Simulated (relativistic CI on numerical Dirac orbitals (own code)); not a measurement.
## Radial parameters of Es⁴¹⁺

Method of calculation: Dirac-Coulomb-Breit CI, KLI orbitals optimised for each configuration, a model potential for QED, unscaled Slater integrals (own radial code, finite nucleus).

Slater integrals F^k, G^k are unscaled and averaged over j, outside the closed core [Ar] 3d10; ζ comes from projecting the Hamiltonian with its Breit term on Σ l·s of the shell.

- 4s2 4p6 4d10 4f12: F^2(4f,4f) = 361350, F^4(4f,4f) = 235730, F^6(4f,4f) = 172440, ζ(4f) = 42925 cm⁻¹; <r>(4f) = 0.2908, <r^2>(4f) = 0.09679 (bohr units).
- 4s2 4p6 4d9 4f13: ζ(4d) = 217580, F^2(4d,4f) = 326080, F^4(4d,4f) = 211740, G^1(4d,4f) = 339950, G^3(4d,4f) = 232120, G^5(4d,4f) = 169810, ζ(4f) = 42659 cm⁻¹; <r>(4d) = 0.3074, <r^2>(4d) = 0.1083, <r>(4f) = 0.2911, <r^2>(4f) = 0.09701 (bohr units).
- 4s2 4p6 4d10 4f11 5s: F^2(4f,4f) = 363800, F^4(4f,4f) = 237430, F^6(4f,4f) = 173730, ζ(4f) = 43576, G^3(4f,5s) = 51048 cm⁻¹; <r>(4f) = 0.2891, <r^2>(4f) = 0.09566, <r>(5s) = 0.5147, <r^2>(5s) = 0.2957 (bohr units).

Averages of the first 10 configurations, taken without configuration mixing, which lowers the lowest level and can move excited configurations by several eV; other configurations of the list can lie among them:

```json
{"Configuration": "4s2 4p6 4d10 4f12", "Parity": "even", "States": "91", "Average energy above the lowest level (eV)": "19.8"}
{"Configuration": "4s2 4p6 4d9 4f13", "Parity": "odd", "States": "140", "Average energy above the lowest level (eV)": "450.5"}
{"Configuration": "4s2 4p6 4d10 4f11 5s", "Parity": "odd", "States": "728", "Average energy above the lowest level (eV)": "317.8"}
{"Configuration": "4s2 4p6 4d8 4f14", "Parity": "even", "States": "45", "Average energy above the lowest level (eV)": "884.5"}
{"Configuration": "4s2 4p6 4d10 4f10 5s2", "Parity": "even", "States": "1001", "Average energy above the lowest level (eV)": "630.6"}
{"Configuration": "4s2 4p6 4d10 4f11 5p", "Parity": "even", "States": "2184", "Average energy above the lowest level (eV)": "489.9"}
{"Configuration": "4s2 4p5 4d10 4f13", "Parity": "even", "States": "84", "Average energy above the lowest level (eV)": "917.4"}
{"Configuration": "4s2 4p6 4d10 4f10 5s 5p", "Parity": "odd", "States": "12012", "Average energy above the lowest level (eV)": "798.7"}
{"Configuration": "4s2 4p6 4d9 4f12 5s", "Parity": "even", "States": "1820", "Average energy above the lowest level (eV)": "745.2"}
{"Configuration": "4s 4p6 4d10 4f13", "Parity": "odd", "States": "28", "Average energy above the lowest level (eV)": "1357.5"}
```

Run time: the run behind this took 1.8 s on one thread (processor not recorded).
